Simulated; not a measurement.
Program: an electronic-structure code.

Input file:

```yaml
crystal:
  periodic: [false, false, false]
  atoms:
    - { symbol: C, position_ang: [-1.400428, -1.448239, 0.02547] }
    - { symbol: C, position_ang: [0.037577, -1.491692, 0.57313] }
    - { symbol: Si, position_ang: [0.808621, 0.18933, 0.924764] }
    - { symbol: F, position_ang: [-0.21919, 1.02848, 1.933834] }
    - { symbol: C, position_ang: [1.045836, 1.287516, -0.599333] }
    - { symbol: "N", position_ang: [-0.248194, 1.568086, -1.242027] }
    - { symbol: H, position_ang: [-2.08689, -1.003034, 0.764212] }
    - { symbol: H, position_ang: [-1.456402, -0.83309, -0.885539] }
    - { symbol: H, position_ang: [-1.771891, -2.459831, -0.207394] }
    - { symbol: H, position_ang: [0.709611, -2.007731, -0.139456] }
    - { symbol: H, position_ang: [0.083778, -2.083765, 1.505548] }
    - { symbol: H, position_ang: [2.112011, 0.047676, 1.64985] }
    - { symbol: H, position_ang: [1.637094, 2.184646, -0.309947] }
    - { symbol: H, position_ang: [1.682129, 0.722774, -1.306724] }
    - { symbol: H, position_ang: [-0.116251, 2.183151, -2.047942] }
    - { symbol: H, position_ang: [-0.840311, 2.093125, -0.594246] }
basis:
  gaussian: { orbitals: cc-pVDZ }
hamiltonian:
  xc: b3lyp
neb:
  order_check: false
  images: 5
  f_tol: 0.05
  max_iterations: 8
  initial_path: linear
  final_atoms:
    - { symbol: C, position_ang: [-1.34314852, -1.41243903, -0.09082433] }
    - { symbol: C, position_ang: [0.00881019, -1.43259503, 0.64255742] }
    - { symbol: Si, position_ang: [0.87467766, 0.22930845, 0.86994477] }
    - { symbol: F, position_ang: [-0.09348338, 1.16264942, 1.85826519] }
    - { symbol: C, position_ang: [1.08333964, 1.27702189, -0.7032891] }
    - { symbol: "N", position_ang: [-0.15119863, 1.9446169, -1.17619671] }
    - { symbol: H, position_ang: [-2.06122304, -0.74045424, 0.40691018] }
    - { symbol: H, position_ang: [-1.2369751, -1.07310628, -1.13503648] }
    - { symbol: H, position_ang: [-1.79893712, -2.41574995, -0.12405869] }
    - { symbol: H, position_ang: [0.72027752, -2.10102, 0.12079305] }
    - { symbol: H, position_ang: [-0.11353008, -1.86637371, 1.6521138] }
    - { symbol: H, position_ang: [2.16681036, 0.02343203, 1.60173427] }
    - { symbol: H, position_ang: [1.84542923, 2.05408366, -0.51009554] }
    - { symbol: H, position_ang: [1.49839611, 0.66690754, -1.52566925] }
    - { symbol: H, position_ang: [-0.58808034, 2.42308706, -0.38330593] }
    - { symbol: H, position_ang: [-0.83406448, 1.23803327, -1.45964266] }
  optimiser: cg
```

Launched with:

```bash
$ dft run input.yaml --threads 2 --pin off --max-ram 3072MiB --backend cpu --events-out ev --progress --plain --runs-dir out
```

Task: What does the program answer?

Result: The input was rejected before any iteration.

```
Error: YAML parse error: error: line 47 column 14: unknown variant `cg`, expected one of quadratic_models, fire, lbfgs
  --> <input>:47:14
   |
45 |     - { symbol: H, position_ang: [-0.58808034, 2.42308706, -0.38330593] }
46 |     - { symbol: H, position_ang: [-0.83406448, 1.23803327, -1.45964266] }
47 |   optimiser: cg
   |              ^ unknown variant `cg`, expected one of quadratic_models, fire, lbfgs
```

The B3LYP/cc-pVDZ path search behind this (16 atoms in its input) lasted 0.04 s of wall time on 2 threads of Arm Neoverse N1. The host was shared, and the program was a development build.
